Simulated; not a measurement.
Reactions of BrF₂HSi (`F[SiH](F)Br`).

Computed with an electronic-structure code on PBE0-D4/def2-TZVP structures; ΔE is electronic, products minus reactants. CCSD(T)/CBS is the MP2 limit (def2-TZVPP, def2-QZVPP) plus CCSD(T) − MP2 in def2-TZVPP, frozen cores. This one scheme is used for every species. DFT in def2-TZVPP. B3LYP here is the variant with VWN-RPA as its local correlation; programs differ in this. For Br, Ge outer-core shells are correlated without core-valence functions, which leaves a few kJ/mol of doubt a bond. Scalar relativity is left out up to krypton. Each species was taken in one conformer, which may not be the lowest. Close contacts that the SMILES don't draw, and that count in the energies: H···Al 2.00 Å in `N[SiH2][AlH][S][SiH3]`.

| reaction | ωB97M-V (kJ/mol) | PBE-D4 (kJ/mol) | B3LYP-D4 (kJ/mol) | MP2/CBS(def2) (kJ/mol) | CCSD(T)/CBS(def2) (kJ/mol) |
| --- | --- | --- | --- | --- | --- |
| `F[SiH](F)Br` + `[SiH3]C1O[SiH2]1` → `F[SiH](F)[SiH3]` + `BrC1O[SiH2]1` | 160 | 134 | 147 | 169 | 159 |
| `F[SiH](F)Br` + `N[SiH2][AlH][S][SiH3]` → `N[SiH2][SiH](F)Br` + `[F][AlH][S][SiH3]` | -29 | -25 | -38 | -33 | -32 |
| `F[SiH](F)Br` + `C#CN[SiH3]` → `F[SiH](Br)N[SiH3]` + `C#CF` | 150 | 148 | 154 | 163 | 155 |
| `F[SiH](F)Br` + `C[N]([GeH3])[SiH2]O` → `CN([SiH2]O)[SiH](F)F` + `[GeH3][Br]` | -64 | -57 | -64 | -54 | -58 |
| `F[SiH](F)Br` + `C[NH][Al]([F])[F]` → `CN[SiH](F)Br` + `[F][Al]([F])[F]` | -9 | -9 | -8 | -15 | -12 |
| `F[SiH](F)Br` + `C=[CH][GeH]([NH2])[Cl]` → `C=C[SiH](F)Br` + `[NH2][GeH]([F])[Cl]` | 65 | 60 | 65 | 74 | 72 |

Largest T1 diagnostic: 0.014, for `[SiH3]C1O[SiH2]1`.

Wall-clock times of runs on species here (4 to 14 atoms): PBE-D4/def2-TZVPP single point (19 runs), 0.35 to 5 s each on 2 to 4 threads, plus one NVIDIA H100 GPU for 2 of the runs; PBE0-D4/def2-TZVP vibrational analysis (11 runs), 20 s to 4.4 min each on 2 to 4 threads, plus one NVIDIA H100 GPU for one of the runs. They ran on various AMD EPYC, Arm Neoverse and Intel Xeon processors (where recorded). Some hosts and some GPUs were shared, so the times are rough. The program was a development build.
